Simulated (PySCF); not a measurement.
Computed structure and properties of Nd(OCH3)3(H2O)

System: Nd(OCH3)3(H2O) (singlet in the valence; each metal's 4f electrons, 3 of them, lie in its core potential, out of spins and levels); start: template (Cs). Method: PySCF 2.14.0, RKS PBE0, Nd lcecp-1-SVP with ECP49, O def2-SVP, C def2-SVP, H def2-SVP; non-relativistic Hamiltonian with scalar-relativistic core potentials where named; density fitting; no spin-orbit coupling.

Input of the relaxation:

```python
mol = gto.M(atom='''
Nd    -0.09445     0.09445    -0.09445
O      1.12885     1.31775     1.12885
C      1.94295     2.13185     1.94295
H      2.57225     2.76115     1.31365
H      1.31365     2.76115     2.57225
H      2.57225     1.50255     2.57225
O     -1.31775    -1.12885     1.12885
C     -2.13185    -1.94295     1.94295
H     -2.76115    -2.57225     1.31365
H     -1.50255    -2.57225     2.57225
H     -2.76115    -1.31365     2.57225
O      1.12885    -1.12885    -1.31775
C      1.94295    -1.94295    -2.13185
H      1.73315    -1.73315    -3.18075
H      2.99185    -1.73315    -1.92205
H      1.73315    -2.99185    -1.92205
O     -1.55085     1.55085    -1.55085
H     -1.34695     2.43595    -1.89145
H     -2.43595     1.34695    -1.89145''',
    basis={'Nd': 'lcecp-1-SVP', 'O': 'def2-SVP', 'C': 'def2-SVP', 'H': 'def2-SVP'},
    ecp={'Nd': 'lcecp-1-SVP'},
    charge=0, spin=0)
mf = dft.RKS(mol, xc='PBE0')
mf.grids.atom_grid = (50, 194)  # f atoms: unpruned, at least (60, 302)
mf = mf.density_fit()  # fitting sets: Nd AutoAux, O def2-universal-JKFIT, C def2-universal-JKFIT, H def2-universal-JKFIT
mf.conv_tol = 1e-08; mf.max_cycle = 55
mf.kernel(dm0)  # dm0: converged density of the start geometry
# quasi-Newton relaxation in Cartesian coordinates to a largest gradient under 0.00045 Eh/bohr, steps kept in the point group
```

Run from Python with OMP_NUM_THREADS=4; the lines above give its settings. Where DIIS fails, smearing, a level shift and second-order steps follow.
It took 2.3 min on 4 threads of Arm Neoverse V2, on a shared host, from the converged density of the start.

Course of the relaxation:

```json
{"step": "0", "energy above end (eV)": "0.2789", "largest force component within the symmetry (eV/Å)": "1.338"}
{"step": "1", "energy above end (eV)": "0.0937", "largest force component within the symmetry (eV/Å)": "0.441"}
{"step": "2", "energy above end (eV)": "0.0575", "largest force component within the symmetry (eV/Å)": "0.301"}
{"step": "3", "energy above end (eV)": "0.0378", "largest force component within the symmetry (eV/Å)": "0.208"}
{"step": "4", "energy above end (eV)": "0.0127", "largest force component within the symmetry (eV/Å)": "0.117"}
{"step": "5", "energy above end (eV)": "0.0096", "largest force component within the symmetry (eV/Å)": "0.048"}
{"step": "6", "energy above end (eV)": "0.0080", "largest force component within the symmetry (eV/Å)": "0.037"}
{"step": "7", "energy above end (eV)": "0.0063", "largest force component within the symmetry (eV/Å)": "0.059"}
{"step": "8", "energy above end (eV)": "0.0040", "largest force component within the symmetry (eV/Å)": "0.063"}
{"step": "9", "energy above end (eV)": "0.0022", "largest force component within the symmetry (eV/Å)": "0.062"}
{"step": "10", "energy above end (eV)": "0.0015", "largest force component within the symmetry (eV/Å)": "0.052"}
{"step": "11", "energy above end (eV)": "0.0009", "largest force component within the symmetry (eV/Å)": "0.054"}
{"step": "12", "energy above end (eV)": "0.0004", "largest force component within the symmetry (eV/Å)": "0.046"}
{"step": "13", "energy above end (eV)": "0.0001", "largest force component within the symmetry (eV/Å)": "0.032"}
{"step": "14", "energy above end (eV)": "0.0000", "largest force component within the symmetry (eV/Å)": "0.014"}
```

Relaxed geometry (Cs):

```xyz
19

Nd    0.0843   -0.0843    0.0677
O     1.1758    1.4178    1.1187
C     1.9374    2.2718    1.8820
H     2.6059    2.9081    1.2647
H     1.3167    2.9627    2.4908
H     2.5931    1.7305    2.5954
O    -1.4178   -1.1758    1.1187
C    -2.2718   -1.9374    1.8820
H    -2.9081   -2.6059    1.2647
H    -1.7305   -2.5931    2.5954
H    -2.9627   -1.3167    2.4908
O     1.1843   -1.1843   -1.3829
C     1.9508   -1.9508   -2.2285
H     1.7366   -1.7366   -3.2967
H     3.0384   -1.7799   -2.0872
H     1.7799   -3.0384   -2.0872
O    -1.4144    1.4144   -1.3231
H    -1.2236    2.3171   -1.6039
H    -2.3171    1.2236   -1.6039
```

```
       contact      Å
 Nd1–O2 (OCH3)  2.134
 Nd1–O7 (OCH3)  2.134
Nd1–O12 (OCH3)  2.127
 Nd1–O17 (H2O)  2.535
```

On the finer grid (75, 302):

| Quantity | Value |
| --- | --- |
| HOMO | -6.41 eV |
| LUMO | -0.67 eV |
| Dipole about the centre of mass | 5.41 D |
| Set of Mulliken populations of Nd1 outside the core potential | s 2.13, p 6.31, d 1.32, f 0.10 |
| D3(BJ) dispersion energy (not in the energies) | -0.292 eV |

| atom | Mulliken (e) | Löwdin (e) | spin (e) |
| --- | --- | --- | --- |
| Nd1 | 1.14 | 0.63 | 0.00 |
| O2 | -0.61 | -0.35 | 0.00 |
| C3 | 0.16 | 0.05 | 0.00 |
| H4 | 0.00 | 0.00 | 0.00 |
| H5 | 0.00 | 0.00 | 0.00 |
| H6 | 0.01 | 0.01 | 0.00 |
| O7 | -0.61 | -0.35 | 0.00 |
| C8 | 0.16 | 0.05 | 0.00 |
| H9 | 0.00 | 0.00 | 0.00 |
| H10 | 0.01 | 0.01 | 0.00 |
| H11 | 0.00 | 0.00 | 0.00 |
| O12 | -0.61 | -0.35 | 0.00 |
| C13 | 0.16 | 0.05 | 0.00 |
| H14 | 0.00 | 0.00 | 0.00 |
| H15 | 0.01 | 0.00 | 0.00 |
| H16 | 0.01 | 0.00 | 0.00 |
| O17 | -0.28 | 0.00 | 0.00 |
| H18 | 0.22 | 0.13 | 0.00 |
| H19 | 0.22 | 0.13 | 0.00 |

The 4f levels lie in the core potential and are missing. Their spin isn't counted.

On the grid (50, 194), as all that follows. Harmonic modes: 3 unstable but soft, so probably a saddle point, though modes this soft are near the noise (counted below −25 cm⁻¹); lowest -52 cm⁻¹ (negative: unstable), highest 3959 cm⁻¹, zero-point energy 3.952 eV.

Taking off one OCH3 (charge -1, singlet; the rest: singlet) in vacuum, both parts rigid, costs 9.05 eV; the small basis without counterpoise inflates it. Most of it is the attraction of opposite charges; other ways to part are cheaper, and one spin state was tried for the rest.

Taking off one H2O (charge 0, singlet; the rest: singlet) in vacuum, both parts rigid, costs 1.08 eV; the small basis without counterpoise inflates it.

Rigid scan of H2O along the line from its metal, all other atoms held (where the atom bridges, its other bond changes as well):

```json
{"distance to O17 (Å)": "2.23", "energy (eV)": "0.300"}
{"distance to O17 (Å)": "2.33", "energy (eV)": "0.112"}
{"distance to O17 (Å)": "2.43", "energy (eV)": "0.023"}
{"distance to O17 (Å)": "2.53", "energy (eV)": "0.000"}
{"distance to O17 (Å)": "2.63", "energy (eV)": "0.018"}
```

One start shape was tried, so this needn't be the lowest isomer.

An lcecp potential fixes the number of 4f electrons, so in runs with it no electron can move into or out of that shell.
